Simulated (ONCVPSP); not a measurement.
# LDA (Perdew-Wang 92) ONCV dataset for palladium (Pd), scalar-relativistic all-electron reference.

The input file (ONCVPSP 4.0.1):

```
# ATOM AND REFERENCE CONFIGURATION
# atsym  z   nc   nv     iexc    psfile
  Pd 46.00    8    1  -001012      upf
#
#   n    l    f
    1    0    2.00
    2    0    2.00
    2    1    6.00
    3    0    2.00
    3    1    6.00
    3    2   10.00
    4    0    2.00
    4    1    6.00
    4    2   10.00
#
# PSEUDOPOTENTIAL AND OPTIMIZATION
# lmax
    3
#
#   l,   rc,      ep,       ncon, nbas, qcut
    0    1.55    0.10    5    8    4.10
    1    1.45    0.06    3    7    6.70
    2    1.65    0.00    4    8   10.30
    3    1.75    0.17    3    6    7.10
#
# LOCAL POTENTIAL
# lloc, lpopt,  rc(5),   dvloc0
    4    1    1.45    3.00
#
# VANDERBILT-KLEINMAN-BYLANDER PROJECTORs
# l, nproj, debl
    0    2    0.60
    1    3    1.70
    2    3    0.70
    3    3    0.50
#
# MODEL CORE CHARGE
# icmod, fcfact, rcfact
    2    0.45    1.05
#
# LOG DERIVATIVE ANALYSIS
# epsh1, epsh2, depsh
   -2.00    5.00    0.02
#
# OUTPUT GRID
# rlmax, drl
    6.00    0.01
#
# TEST CONFIGURATIONS
# ncnf
    4
# nvcnf
#   n    l    f
    1
    4    2    9.00
#
    1
    4    2    8.00
#
    1
    4    2    7.00
#
    2
    4    2    8.00
    5    0    1.00
#
```

Command:

```bash
oncvpsp.x < Pd.dat > Pd.out
```

Resulting log (shortened: citation, most of the input echo, consistency checks and plot data are left out):

```
ONCVPSP  (Optimized Norm-Conservinng Vanderbilt PSeudopotential)
scalar-relativistic version 4.0.1

#   n    l    f        energy (Ha)
    1    0    2.00    -8.8697297E+02
    2    0    2.00    -1.2953116E+02
    2    1    6.00    -1.1621022E+02
    3    0    2.00    -2.3334339E+01
    3    1    6.00    -1.8955691E+01
    3    2   10.00    -1.1978275E+01
    4    0    2.00    -3.1396829E+00
    4    1    6.00    -1.8874786E+00
    4    2   10.00    -1.5834450E-01

Reference configufation results
  iterations    33
  all-electron total energy (Ha)   -5.04113291D+03

Begin loop to  construct optimized pseudo wave functions
and semi-local pseudopoentials for all angular momenta

   Wellstate for l =  0  n =  5
     eigenvalue =   0.1000
     asymptotic potential =   0.6000
     half-point radius =  2.8732

   Wellstate for l =  0  n =  6
     eigenvalue =   0.7000
     asymptotic potential =   1.2000
     half-point radius =  4.8003

Calculating optimized projector #   1

 for l=   0

    Fraction of norm inside rc  0.094063
    Optimizing pswf for qcut=   4.11 a_B^-1,  ecut=   8.43 Ha

optimize: ERROR ps0norm > uunorm, code will stop
```

The run stopped because the continuity conditions at rc already need more norm inside rc than the all-electron wave has, so norm conservation cannot be met.

The run took about 0.45 s on one core of a shared server CPU.
